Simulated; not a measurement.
`[OH][InH][ZnH]` + CH₃NH₂ → `C[NH][ZnH]` + `[OH][InH2]` at 600 K and 1 bar (cleavage of the Zn–In bond).

Program: an electronic-structure code. Geometries: PBE0-D4/def2-TZVP. ΔE: electronic, gas phase. CCSD(T)/CBS is the MP2 limit (def2-TZVPP, def2-QZVPP) plus CCSD(T) − MP2 in def2-TZVPP, frozen cores. Elements past krypton have def2 core potentials. For In outer-core shells are correlated without core-valence functions, which leaves a few kJ/mol of doubt a bond. Scalar relativity is left out up to krypton. One conformer a species, not always the lowest.

```
         species  CCSD(T)/CBS energy (Eh)  H − E (kJ/mol)  S (J/(mol·K))
`[OH][InH][ZnH]`              -2045.17442           114.3          406.2
          CH₃NH₂                -95.75281           199.3          283.8
    `C[NH][ZnH]`              -1874.12279           200.5          368.9
    `[OH][InH2]`               -266.78179           100.4          326.1
```

H − E and S are ideal-gas, rigid-rotor, harmonic terms from PBE0-D4/def2-TZVP, for one conformer and one mirror image of each species. 1 Eh = 2625.50 kJ/mol, R = 8.31446 J/(mol·K).

Q: By hand: ΔE, ΔH, ΔS and ΔG.

A: ΔE = (-1874.12279) + (-266.78179) − (-2045.17442) − (-95.75281) = 0.02265 Eh = 59.5 kJ/mol. Δ(H − E) = 200.5 + 100.4 − 114.3 − 199.3 = -12.7, so ΔH = 46.8 kJ/mol. ΔS = 368.9 + 326.1 − 406.2 − 283.8 = 5.0 J/(mol·K). ΔG = 46.8 − 600 × (5.0)/1000 = 43.8 kJ/mol.

Q: By hand: the equilibrium constant, and the temperature at which ΔG would vanish if ΔH and ΔS stayed fixed.

A: log₁₀ K = −ΔG/(RT ln 10) = -3.8. ΔG = 0 at ΔH/ΔS = 9360 K, far beyond where these terms or the molecules hold.

The number of gas molecules stays the same, so ΔS is small and ΔH decides. A doubt of 5 kJ/mol in ΔE shifts log₁₀ K by 0.4 here. Other conformers and mirror images would add mixing entropy, several J/(mol·K) or more a flexible species. These are equilibria of isolated gas molecules and say nothing of rates. Largest T1 diagnostic: 0.017 (customary marks: 0.02 for closed shells, 0.045 for open ones).

Wall times of runs on species here (5 to 8 atoms): PBE0-D4/def2-TZVPP single point (4 runs), 0.96 to 2.1 s each on 2 to 4 threads; MP2/def2-QZVPP single point, 4.9 s on 2 threads; CCSD(T)/def2-QZVPP single point, 5 s on one NVIDIA H100 GPU, with 2 threads; CCSD(T)/def2-TZVPP single point (2 runs), 7 to 9 s each on 2 threads; PBE0-D4/def2-TZVP relaxation (4 runs), 4.4 to 25 s each on 2 to 4 threads; PBE0-D4/def2-TZVP vibrational analysis (4 runs), 24 to 61 s each on 2 to 4 threads. They ran on various AMD EPYC, Arm Neoverse and Intel Xeon processors (where recorded). Some hosts and some GPUs were shared, and the program was a development build.
